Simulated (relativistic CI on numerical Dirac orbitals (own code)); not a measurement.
## Electric-dipole transitions in Cn56+

Method of calculation: Dirac-Coulomb-Breit CI, orbitals from a KLI potential per configuration, model QED, unscaled Slater integrals (own radial code, finite nucleus).

Configuration list (outside the closed core [Ar] 3d10): 4s2.4p6.4d10.4f10, 4s2.4p6.4d9.4f11, 4s2.4p6.4d8.4f12, 4s2.4p6.4d10.4f9.5s, 4s2.4p5.4d10.4f11, 4s2.4p6.4d10.4f8.5s2, 4s2.4p4.4d10.4f12, 4s.4p6.4d10.4f11, 4s2.4p5.4d9.4f12, 4p6.4d10.4f12, 4s.4p6.4d9.4f12. Levels of other configurations are missing.

```
λ vac (Å)                        Lower                         Upper   A (s⁻¹)        gf  Branching (%)
   22.986   4s2.4p6.4d10.4f10 5I_8 [1]  4s2.4p6.4d9.4f11 5H°_7 [148]  8.63e+12  1.03e+01           95.5
   23.126   4s2.4p6.4d10.4f10 3F_4 [5]  4s2.4p6.4d9.4f11 3D°_3 [186]  2.18e+12  1.22e+00           37.2
   23.169   4s2.4p6.4d10.4f10 3G_5 [2]  4s2.4p6.4d9.4f11 3F°_4 [156]  2.87e+12  2.08e+00           43.4
   23.181   4s2.4p6.4d10.4f10 3H_6 [4]  4s2.4p6.4d9.4f11 3G°_5 [174]  7.21e+12  6.39e+00           89.8
   23.424   4s2.4p6.4d10.4f10 3F_4 [5]  4s2.4p6.4d9.4f11 3D°_3 [161]  3.65e+12  2.10e+00           61.5
   23.551   4s2.4p6.4d10.4f10 3G_5 [2]  4s2.4p6.4d9.4f11 3F°_4 [144]  3.87e+12  2.90e+00           68.5
   23.569   4s2.4p6.4d10.4f10 3F_4 [6]  4s2.4p6.4d9.4f11 3F°_4 [156]  2.59e+12  1.94e+00           39.2
   23.586   4s2.4p6.4d10.4f10 3G_5 [2]  4s2.4p6.4d9.4f11 3G°_5 [143]  1.73e+12  1.59e+00           52.8
   23.663   4s2.4p6.4d10.4f10 3G_5 [2]  4s2.4p6.4d9.4f11 3G°_5 [141]  1.91e+12  1.77e+00           80.8
   23.740   4s2.4p6.4d10.4f10 3D_2 [3]  4s2.4p6.4d9.4f11 3P°_1 [139]  5.16e+12  1.31e+00           98.0
   23.814   4s2.4p6.4d10.4f10 3H_6 [4]  4s2.4p6.4d9.4f11 3H°_6 [145]  4.37e+12  4.83e+00           93.8
   23.958   4s2.4p6.4d10.4f10 3F_4 [5]  4s2.4p6.4d9.4f11 3G°_5 [143]  1.49e+12  1.41e+00           45.3
   23.964   4s2.4p6.4d10.4f10 3F_4 [6]  4s2.4p6.4d9.4f11 3F°_4 [144]  1.69e+12  1.31e+00           29.8
   23.991   4s2.4p6.4d10.4f10 5I_8 [1]  4s2.4p6.4d9.4f11 5I°_8 [124]  4.51e+12  6.62e+00           98.9
   24.054   4s2.4p6.4d10.4f10 1D_2 [7]  4s2.4p6.4d9.4f11 1D°_2 [150]  3.56e+12  1.54e+00           65.2
   24.240   4s2.4p6.4d10.4f10 3F_4 [5]  4s2.4p6.4d9.4f11 3F°_4 [135]  1.92e+12  1.52e+00           82.6
   24.331   4s2.4p6.4d10.4f10 3D_2 [3]  4s2.4p6.4d9.4f11 3F°_3 [128]  2.71e+12  1.69e+00           88.7
   24.522  4s2.4p6.4d10.4f10 5I_8 [10]  4s2.4p6.4d9.4f11 3K°_8 [166]  1.31e+12  2.01e+00           72.9
   24.877   4s2.4p6.4d10.4f10 3G_5 [2]  4s2.4p6.4d9.4f11 3H°_6 [115]  1.02e+12  1.23e+00           89.8
   24.982   4s2.4p6.4d10.4f10 5I_8 [1]  4s2.4p6.4d9.4f11 5K°_9 [109]  5.30e+11  9.43e-01           90.3
```

Terms are leading LS components. Brackets give the number of a level in order of energy, since labels repeat. The list gives strong lines, with weight on those to low levels, without lines whose two gauges differ by over a factor of 2.5, among the lowest 200 of 2989 levels, so that lines to higher ones, which can be the strongest, are missing. Levels whose partners in the same complex of configurations lie outside the list can be far off, and so can their lines. Rates are taken at the computed energies, electric ones in the length gauge.

At this charge energies of transitions that change n are usually good to better than 1 %, and those within a shell (Δn = 0) to a few per cent.

LS names give the leading component of a level, which can be under half, so a name can repeat, a term be missing and a line seem to break the LS rules.

The run behind this took 2.3 s of wall time on one thread (processor not recorded).
